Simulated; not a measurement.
## The dipole moment down a group: O to Te

One atom is swapped for its congeners: CHF3O `OC(F)(F)F`; CHF3S (trifluoromethanethiol) `FC(F)(F)S`; SeH(CF3); TeH(CF3). All are singlets with charge 0.

Shapes, held fixed at every level: PBE0-D4/def2-TZVP. Programs: an electronic-structure code. Values in D.

```
               level  CHF3O  SeH(CF3)  TeH(CF3)
   PBE-D4/def2-TZVPP   1.91      1.17      1.33
r2SCAN-D4/def2-TZVPP   1.95      1.23      1.40
 B3LYP-D4/def2-TZVPP   1.98      1.38      1.64
  wB97M-V/def2-TZVPP   1.97      1.41      1.69
```

Question: Estimate the column for CHF3S from its neighbours.

Answer: The mean of the neighbours at wB97M-V/def2-TZVPP is 1.69 D, against 1.48 from the run: the member lies nearer Se. All rows: PBE-D4/def2-TZVPP 1.30; r2SCAN-D4/def2-TZVPP 1.36; B3LYP-D4/def2-TZVPP 1.47; wB97M-V/def2-TZVPP 1.48 D. At wB97M-V/def2-TZVPP the dipole moment isn't monotonic: it is largest for O and smallest for Se (1.97 and 1.41 D). Every level shows the same order. For atoms past krypton def2 sets carry core potentials with scalar relativity. Relativity is left out for Se unless named.

Timing: 16 timed runs behind this (inputs of 6 atoms) needed 1 to 7 s of wall time each (median 2.6 s), on 2 to 4 threads of Arm Neoverse V2 (where recorded). Some hosts were shared, and the program was a development build.
